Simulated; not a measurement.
The numbers below are computed, except where a source is named.
Effect of the nuclear size on the mendelevium ion Md+, [Rn] 5f13 7s1. Level of theory: Dirac Kohn-Sham, exchange-only LDA, spin-unpolarised, spherical densities, finite nucleus; open shells are shared between the two j in proportion to 2j + 1; Fermi nuclear charge, rms radius 5.89 fm (a radial shooting solver on a logarithmic mesh with Libxc functionals). The rms radius is varied about that value; shifts are against it.

| rms radius (fm) | total energy shift (eV) | density at nucleus (e/bohr^3) | 1s1/2 shift (meV) | 2s1/2 shift (meV) | 5p1/2 shift (meV) | 6s1/2 shift (meV) | 6p1/2 shift (meV) | 7s1/2 shift (meV) | 7p1/2 (empty) shift (meV) |
|---|---|---|---|---|---|---|---|---|---|
| 5.0613 | -232 | 1.472e+07 | -87100 | -16200 | -30.3 | -58.2 | -3.14 | -4.58 | 0.654 |
| 5.4855 | -115 | 1.391e+07 | -43100 | -8040 | -15.0 | -28.8 | -1.56 | -2.27 | 0.324 |
| 5.8921 | 0 | 1.322e+07 | 0.000 | 0.000 | 0.000 | 0.000 | 0.000 | 0.000 | 0.000 |
| 6.1042 | 60.9 | 1.289e+07 | 22900 | 4260 | 8.00 | 15.2 | 0.831 | 1.20 | -0.171 |
| 6.7877 | 262 | 1.196e+07 | 98100 | 18300 | 34.4 | 65.4 | 3.58 | 5.15 | -0.733 |

Slopes of the eigenvalues against <r^2> in GHz/fm^2, as finite differences over the two radii next to the reference (eigenvalue slopes, not the field-shift constants of lines): 1s1/2 2230000, 2s1/2 415000, 5p1/2 777, 6s1/2 1490, 6p1/2 80.6, 7s1/2 117, 7p1/2 (empty) -16.7.

Run times: 5 timed runs behind this needed 0.17 to 0.18 s of wall time each (median 0.17 s), on one thread (processor not recorded).
